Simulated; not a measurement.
Reaction (ligand exchange at the Si–C bond): `COC#C[SiH3]` + `[CH3][Al]([OH])[SiH3]` → `[CH3][Al]([SiH3])[O][SiH3]` + `C#COC`

Gas-phase electronic energies from the program, PBE0-D4/def2-TZVP geometries. CCSD(T)/CBS adds triple-zeta CCSD(T) − MP2 to the extrapolated MP2 energy (def2 sets, frozen cores). This one scheme is used for every species. DFT in def2-TZVPP. One conformer a species, not always the lowest.

```json
{"level": "CAM-B3LYP", "ΔE (kJ/mol)": "-66.4"}
{"level": "HF/def2-TZVPP", "ΔE (kJ/mol)": "-79.6"}
```

**Question.** What does CCSD(T)/CBS give? (Estimate.)

**Answer.** Computed: -62.0 kJ/mol. The listed levels differ from it by -4.4, -17.6 kJ/mol.

Largest T1 diagnostic among the species: 0.013.

From r2SCAN to r2SCAN0 (25 % exact exchange), in def2-TZVPP and without D4, ΔE moves by −4.8 kJ/mol. In def2-TZVPP, CCSD(T) changes the Hartree–Fock value by +17.8 kJ/mol (the triples alone add +3.8 kJ/mol) and MP2 changes it by +19.5 kJ/mol.

CCSD(T)/CBS has its own doubt, a few kJ/mol and more with outer-core shells, so smaller differences from it don't rank the levels.

Wall times of runs on species here (8 to 14 atoms): PBE0-D4/def2-TZVPP single point (4 runs), 2.5 to 4.7 s each; CCSD(T)/def2-TZVPP single point (4 runs), 1.8 to 8.2 min each. They ran on 2 to 4 threads of various Arm Neoverse and Intel Xeon processors (where recorded). Some hosts were shared, so the times are rough. The program was a development build.
